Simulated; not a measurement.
C2H8O2Si can be A, `CC(O)[SiH2]O`, or B, `C[SiH2]C(O)O`.

Program: an electronic-structure code. Geometries: PBE0-D4/def2-TZVP. ΔE: electronic, gas phase. CCSD(T)/CBS is the MP2 limit (def2-TZVPP, def2-QZVPP) plus CCSD(T) − MP2 in def2-TZVPP, frozen cores. DFT in def2-TZVPP. B3LYP here is the variant with VWN-RPA as its local correlation; programs differ in this. Each species was taken in one conformer, which may not be the lowest.

Question: Which isomer does CCSD(T)/CBS put lower? Give the gap. (Estimate.)

Answer: the program gave: A, by 27.0 kcal/mol.

Question: Give E(B) − E(A) in kcal/mol with PBE-D4, B3LYP-D4, B2PLYP, CCSD/def2-TZVPP, HF/def2-TZVPP, r2SCAN-D4, PBE0-D4. (Estimate.)

Answer: The calculation gave: PBE-D4 22.9, B3LYP-D4 25.6, B2PLYP 26.3, CCSD/def2-TZVPP 26.7, HF/def2-TZVPP 27.6, r2SCAN-D4 25.3, PBE0-D4 24.2. None reverses the order clearly.

Largest T1 diagnostic: 0.011.

From PBE to PBE0 (25 % exact exchange), in def2-TZVPP and without D4, E(B) − E(A) moves by +1.3 kcal/mol.

Wall-clock times of runs on species here (13 atoms): PBE-D4/def2-TZVPP single point (2 runs), 1.9 to 3 s each; PBE0-D4/def2-TZVP vibrational analysis, 3 min. They ran on 4 threads of Arm Neoverse V1 or Intel Xeon Platinum 8488C. The hosts were shared with other jobs. The program was a development build.
